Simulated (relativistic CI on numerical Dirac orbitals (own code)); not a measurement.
# Radial parameters of Bh LXXXII

These numbers are calculated, not measured: Dirac-Coulomb-Breit CI, separate exchange-only KLI orbitals for each configuration, model QED (radiative potential, 1s self-energy scaled to tabulated hydrogen-like ionisation energies), unscaled Slater integrals (own radial code, finite nucleus).

Slater integrals F^k, G^k are unscaled and averaged over j, outside the closed core [Ne]; ζ comes from projecting the Hamiltonian with its Breit term on Σ l·s of the shell.

- 3s²3p⁶3d⁸: F^2(3d,3d) = 930010, F^4(3d,3d) = 600090, ζ(3d) = 1.2561e+06 cm⁻¹; <r>(3d) = 0.1094, <r^2>(3d) = 0.01389 (bohr units).
- 3s²3p⁵3d⁹: ζ(3p) = 1.1435e+07, F^2(3p,3d) = 818300, G^1(3p,3d) = 879550, G^3(3p,3d) = 581350, ζ(3d) = 1.2506e+06 cm⁻¹; <r>(3p) = 0.118, <r^2>(3p) = 0.01635, <r>(3d) = 0.1095, <r^2>(3d) = 0.01391 (bohr units).
- 3s²3p⁴3d¹⁰: F^2(3p,3p) = 799520, ζ(3p) = 1.1436e+07 cm⁻¹; <r>(3p) = 0.118, <r^2>(3p) = 0.01636 (bohr units).

Give the Racah parameters of the d shell in 3s²3p⁶3d⁸.

B = F²/49 − 5F⁴/441 = 12176 cm⁻¹ and C = 35F⁴/441 = 47626 cm⁻¹.

Averages of the first 10 configurations, taken without configuration mixing, which lowers the lowest level and can move excited configurations by several eV; other configurations of the list can lie among them:

```
Configuration  Parity  States  Average energy above the lowest level (eV)
    3s²3p⁶3d⁸    even      45                                       322.5
    3s²3p⁵3d⁹     odd      60                                      1878.8
   3s²3p⁴3d¹⁰    even      15                                      3448.4
     3s3p⁶3d⁹    even      20                                      3736.2
      3p⁶3d¹⁰    even       1                                      7168.2
    3s3p⁵3d¹⁰     odd      12                                      5289.6
  3s²3p⁶3d⁷4s    even     240                                      4292.3
  3s²3p⁶3d⁷4p     odd     720                                      4999.5
  3s²3p⁴3d⁹4s    even     300                                      7391.9
  3s²3p⁶3d⁷4d    even    1200                                      5597.7
```

Timing: the calculation behind this took 1.1 s of wall time on one thread (processor not recorded).
